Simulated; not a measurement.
Program: an electronic-structure code. Geometries: PBE0-D4/def2-TZVP. ΔE: electronic, gas phase. CCSD(T)/CBS is the MP2 limit (def2-TZVPP, def2-QZVPP) plus CCSD(T) − MP2 in def2-TZVPP, frozen cores. DFT in def2-TZVPP. For Se outer-core shells are correlated without core-valence functions, which leaves a few kJ/mol of doubt a bond. Scalar relativity is left out up to krypton. Each species was taken in one conformer, which may not be the lowest.

`CB(O)[SeH]` + `C[SiH2][AlH][OH]` → `[OH][AlH][SiH2][SeH]` + `CB(C)O`  (redistribution)

| species | CAM-B3LYP energy (Eh) |
| --- | --- |
| `CB(O)[SeH]` | -2542.94770 |
| `C[SiH2][AlH][OH]` | -649.54732 |
| `[OH][AlH][SiH2][SeH]` | -3011.94214 |
| `CB(C)O` | -180.55721 |

Task: Work out ΔE.

Result: ΔE = (-3011.94214) + (-180.55721) − (-2542.94770) − (-649.54732) = -0.00433 Eh = -11.4 kJ/mol. CCSD(T)/CBS gives -11.9 kJ/mol.

Largest T1 diagnostic among the species: 0.012.

At CCSD(T), def2-SVP lies +4.7 kJ/mol from the extrapolated value and def2-TZVPP +3.9 kJ/mol. From BLYP to BHLYP (50 % exact exchange), in def2-TZVPP and without D4, ΔE moves by −4.6 kJ/mol.

Wall-clock times of runs on species here (9 to 11 atoms): PBE0-D4/def2-TZVPP single point (4 runs), 2.3 to 3.4 s each; PBE0-D4/def2-TZVP vibrational analysis (4 runs), 97 s to 3.3 min each. They ran on 2 to 4 threads of various Arm Neoverse and Intel Xeon processors (where recorded). Some hosts were shared, so the times are rough. The program was a development build.
